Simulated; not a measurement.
Intended: C₃H₇, charge +1, singlet, at a GFN2-xTB geometry (a state made from the parent by changing its charge), CAM-B3LYP/def2-SV(P).

The input:
Input:
```yaml
crystal:
  periodic: [false, false, false]
  atoms:
    - {symbol: C, position_ang: [1.24701992, 0.22197963, 0.19072894]}
    - {symbol: C, position_ang: [0.03215475, -0.27921982, -0.35640899]}
    - {symbol: C, position_ang: [-1.27506950, 0.02159251, 0.12017772]}
    - {symbol: H, position_ang: [1.91425546, -0.61745011, 0.44033137]}
    - {symbol: H, position_ang: [1.12260656, 0.88662236, 1.04259355]}
    - {symbol: H, position_ang: [1.83835994, 0.70493350, -0.60250462]}
    - {symbol: H, position_ang: [0.10928443, -0.94898519, -1.21132822]}
    - {symbol: H, position_ang: [-1.81431902, -0.91369587, 0.33603075]}
    - {symbol: H, position_ang: [-1.89021454, 0.40868774, -0.70680523]}
    - {symbol: H, position_ang: [-1.30460378, 0.69377365, 0.97469641]}
basis:
  gaussian:
    orbitals: def2-SV_P_.json
hamiltonian:
  xc: cam_b3lyp
total_charge: 1.5
```
The basis file holds def2-SV(P) in the JSON format of the Basis Set Exchange.

It wrote (shortened):

```
Error: invalid value for `total_charge`: a molecule in open space takes a whole number
```

Question: What went wrong, and how is it mended?

Answer: The charge isn't a whole number. The program stops before any SCF cycle: `Error: invalid value for 'total_charge': a molecule in open space takes a whole number`. Mend: a whole number.
```diff
   xc: cam_b3lyp
-total_charge: 1.5
+total_charge: 1
```
The mended run converges to -118.01821 Eh.
